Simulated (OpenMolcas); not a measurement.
## Correcting a cheap level on carbon molecules

The dipole moment in D of 6 carbon molecules: x at M06-L/def2-SVPD, y as measured (NIST CCCBDB). Shapes, held fixed at every level: PBE0-D4/def2-TZVP. Programs: OpenMolcas 26.06.

| molecule | x (D) | y (D) |
| --- | --- | --- |
| C2HF3 (trifluoroethylene) | 1.17 | 1.40 |
| CHCl2F (dichlorofluoromethane) | 1.23 | 1.29 |
| CH2Br2 (dibromomethane) | 1.37 | ? |
| C2H3Cl (SMILES C=CCl) | 1.42 | 1.45 |
| CHF3 (trifluoromethane) | 1.52 | 1.65 |
| CH3I (methyl iodide) | 1.58 | 1.62 |

Question: Fit y = c + s·x to the known rows and predict y for CH2Br2.

Answer: 
1. Means of the 5 rows: x = 1.3840, y = 1.482.
2. Σ(Δx)² = 0.12772, Σ(Δx·Δy) = 0.09586, so the slope is 0.09586/0.12772 = 0.75055.
3. Intercept: 1.482 − (0.75055) × 1.3840 = 0.443. The largest residual of the fit is 0.079.
4. CH2Br2: 0.443 + 0.75055 × 1.37 = 1.47 D.

The measured value is 1.43 D, so the prediction is off by +0.04 D, within the largest residual. Uncorrected, M06-L/def2-SVPD misses CH2Br2 by -0.06 D, and the other rows by 0.10 on average. With references in doubt, neither the misses nor the line can be laid on the level alone. Left out in turn, the other rows are missed by 0.10 D on average, no better than no correction. The tabulated value of C2HF3 is in doubt (older tables, estimates, or at odds with other calculations) and kept here. For atoms past krypton def2 sets carry core potentials with scalar relativity. Relativity is left out for Br.

Timing: 33 timed runs behind this took 2 s to 2.3 min of wall time each (median 11 s), on one thread of various AMD EPYC and Arm Neoverse processors. Launch command of the longest: `pymolcas test.input > test.log`. The hosts were shared with other jobs.
